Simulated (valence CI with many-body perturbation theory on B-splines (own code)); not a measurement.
## Forbidden lines of Pa42+

Method: valence CI with perturbative core correlation (CI+MBPT): three valence electrons over a frozen Dirac-Fock core [Kr] 4d10, a basis of 7 s, 7 p, 7 d, 7 f, 4 g, 2 h functions for each j, with the one-electron correlation potential Σ1 (screened to all orders), the two-electron term Σ2, the three-electron term Σ3, Breit, model QED; selected single and double excitations, second order for the rest (own B-spline code, finite nucleus).

No measured spectrum was set against this ion. As an estimate, large intervals hold to a few tenths of a per cent, small ones and those within an open d or f shell to about a per cent. Only levels of the ground parity were solved; by the run's estimate the other parity begins above the list, which can be wrong where configurations are misplaced.

Lines 1 to 50 of 120 in falling wavelength, among levels below 521540 cm⁻¹, chosen from the decays that carry over 1 % of a level's rate. Wavelengths and rates use the calculated energies. Electric multipoles are in the length gauge, E1 and E2 with the static RPA response of the core. Weak lines are less certain than strong ones. Lines between different terms over intervals too small for the method are left out, as are lines whose strength nearly cancels. Branching is blank where the lifetime is uncertain.

Levels are named by their leading jj configuration (3d3/2^4 stands for four electrons in 3d with j = 3/2), which in mixed levels can hold well under half, so a name can repeat and another be missing. Letters in brackets count levels of one name in rising energy.

```tsv
λ vac (nm)	Upper	Lower	Type	A (s⁻¹)	Branch %
436.7	(4f5/2^2 4f7/2) J=7/2 [a]	(4f5/2^2 4f7/2) J=9/2 [a]	M1	1.61e+02	3.7
360.0	(4f5/2^2 4f7/2) J=15/2	(4f5/2^2 4f7/2) J=13/2	M1	2.50e+02	100.0
320.1	(4f5/2^2 4f7/2) J=9/2 [a]	(4f5/2^2 4f7/2) J=11/2 [a]	M1	2.40e+02	1.3
314.4	(4f5/2 4f7/2^2) J=15/2	(4f5/2 4f7/2^2) J=13/2 [a]	M1	2.34e+02	1.1
292.5	(4f5/2^2 4f7/2) J=9/2 [b]	(4f5/2^2 4f7/2) J=7/2 [b]	M1	6.71e+02	21.2
290.6	(4f5/2^3) J=5/2	(4f5/2^3) J=3/2	M1	6.41e+01	97.5
228.0	(4f5/2^2 4f7/2) J=1/2	(4f5/2^2 4f7/2) J=3/2 [a]	M1	5.28e+02	3.6
222.0	(4f5/2^2 4f7/2) J=3/2 [b]	(4f5/2^2 4f7/2) J=3/2 [a]	M1	8.72e+02	12.1
216.5	(4f5/2^2 4f7/2) J=13/2	(4f5/2^2 4f7/2) J=11/2 [a]	M1	2.12e+03	100.0
213.0	(4f5/2^2 4f7/2) J=3/2 [b]	(4f5/2^2 4f7/2) J=5/2 [a]	M1	2.58e+02	3.6
212.7	(4f5/2 4f7/2^2) J=11/2 [b]	(4f5/2 4f7/2^2) J=9/2 [a]	M1	7.77e+02	4.0
210.9	(4f5/2^2 4f7/2) J=5/2 [b]	(4f5/2^2 4f7/2) J=5/2 [a]	M1	2.61e+02	1.5
205.0	(4f5/2 4f7/2^2) J=7/2 [c]	(4f5/2 4f7/2^2) J=5/2 [b]	M1	9.87e+02	4.3
191.7	(4f5/2^2 4f7/2) J=11/2 [b]	(4f5/2^2 4f7/2) J=13/2	M1	2.35e+02	9.1
179.1	(4f5/2^2 4f7/2) J=5/2 [a]	(4f5/2^3) J=5/2	M1	8.21e+02	6.0
175.8	(4f5/2 4f7/2^2) J=17/2	(4f5/2 4f7/2^2) J=15/2	M1	1.11e+03	8.9
173.1	(4f5/2^2 4f7/2) J=3/2 [a]	(4f5/2^3) J=5/2	M1	4.71e+02	3.7
169.3	(4f5/2^2 4f7/2) J=7/2 [a]	(4f5/2^3) J=5/2	M1	6.86e+01	1.6
163.1	(4f5/2 4f7/2^2) J=11/2 [a]	(4f5/2^2 4f7/2) J=11/2 [b]	M1	5.97e+02	2.7
149.0	(4f5/2^2 4f7/2) J=11/2 [b]	(4f5/2^2 4f7/2) J=9/2 [a]	M1	7.85e+02	30.4
144.3	(4f5/2 4f7/2^2) J=3/2 [a]	(4f5/2^2 4f7/2) J=5/2 [b]	M1	1.76e+03	4.9
143.7	(4f5/2 4f7/2^2) J=7/2 [b]	(4f5/2 4f7/2^2) J=9/2 [b]	M1	8.43e+02	3.9
143.4	(4f5/2 4f7/2^2) J=3/2 [a]	(4f5/2^2 4f7/2) J=3/2 [b]	M1	4.04e+02	1.1
139.6	(4f5/2 4f7/2^2) J=7/2 [b]	(4f5/2^2 4f7/2) J=7/2 [c]	M1	2.16e+03	10.1
137.3	(4f5/2 4f7/2^2) J=9/2 [a]	(4f5/2^2 4f7/2) J=7/2 [b]	M1	8.92e+02	2.2
132.1	(4f5/2^2 4f7/2) J=7/2 [c]	(4f5/2^2 4f7/2) J=9/2 [b]	M1	6.01e+02	5.4
129.0	(4f5/2 4f7/2^2) J=13/2 [a]	(4f5/2^2 4f7/2) J=13/2	M1	3.81e+03	8.4
128.6	(4f5/2 4f7/2^2) J=9/2 [b]	(4f5/2^2 4f7/2) J=9/2 [b]	M1	5.91e+03	19.4
126.2	(4f5/2 4f7/2^2) J=7/2 [a]	(4f5/2^2 4f7/2) J=7/2 [b]	M1	1.19e+03	3.5
124.6	(4f5/2^2 4f7/2) J=9/2 [b]	(4f5/2^2 4f7/2) J=9/2 [a]	M1	1.61e+03	50.7
122.6	(4f5/2 4f7/2^2) J=15/2	(4f5/2^2 4f7/2) J=15/2	M1	8.47e+03	40.2
122.1	(4f5/2 4f7/2^2) J=13/2 [b]	(4f5/2 4f7/2^2) J=13/2 [a]	M1	8.32e+02	6.0
121.6	(4f5/2^2 4f7/2) J=7/2 [b]	(4f5/2^3) J=5/2	M1	1.57e+04	95.3
116.8	(4f5/2 4f7/2^2) J=5/2 [a]	(4f5/2^2 4f7/2) J=3/2 [b]	M1	2.33e+03	9.6
116.7	(4f5/2 4f7/2^2) J=11/2 [b]	(4f5/2^2 4f7/2) J=9/2 [b]	M1	3.22e+03	16.7
113.8	(4f5/2 4f7/2^2) J=7/2 [c]	(4f5/2^2 4f7/2) J=7/2 [c]	M1	3.91e+03	17.2
112.6	(4f5/2^2 4f7/2) J=7/2 [c]	(4f5/2^2 4f7/2) J=5/2 [b]	M1	7.12e+03	63.5
110.8	(4f5/2^2 4f7/2) J=5/2 [a]	(4f5/2^3) J=3/2	M1	1.29e+04	94.0
110.5	(4f5/2^3) J=5/2	(4f5/2^3) J=9/2	E2	1.66e+00	2.5
109.2	(4f5/2 4f7/2^2) J=7/2 [c]	(4f5/2 4f7/2^2) J=5/2 [a]	M1	2.30e+02	1.0
108.5	(4f5/2^2 4f7/2) J=3/2 [a]	(4f5/2^3) J=3/2	M1	1.22e+04	96.3
105.9	(4f5/2 4f7/2^2) J=9/2 [c]	(4f5/2 4f7/2^2) J=11/2 [a]	M1	1.26e+03	4.3
104.8	(4f5/2^2 4f7/2) J=11/2 [a]	(4f5/2^3) J=9/2	M1	2.72e+04	100.0
104.2	(4f5/2 4f7/2^2) J=9/2 [a]	(4f5/2^2 4f7/2) J=7/2 [a]	M1	8.61e+03	21.7
102.5	(4f5/2 4f7/2^2) J=9/2 [c]	(4f5/2 4f7/2^2) J=7/2 [a]	M1	8.58e+03	28.9
101.7	(4f5/2^2 4f7/2) J=11/2 [b]	(4f5/2^2 4f7/2) J=11/2 [a]	M1	5.88e+02	22.7
101.2	(4f5/2 4f7/2^2) J=11/2 [b]	(4f5/2^2 4f7/2) J=11/2 [b]	M1	1.19e+04	62.1
99.43	(4f7/2^3) J=15/2	(4f5/2 4f7/2^2) J=15/2	M1	1.31e+04	
99.36	(4f5/2 4f7/2^2) J=1/2	(4f5/2^2 4f7/2) J=3/2 [b]	M1	1.66e+04	77.5
98.21	(4f5/2 4f7/2^2) J=1/2	(4f5/2^2 4f7/2) J=1/2	M1	2.29e+03	10.7
```

The calculation behind this took 89 s of wall time on one thread of Arm Neoverse N1. The host was shared with other jobs, which can slow a run.
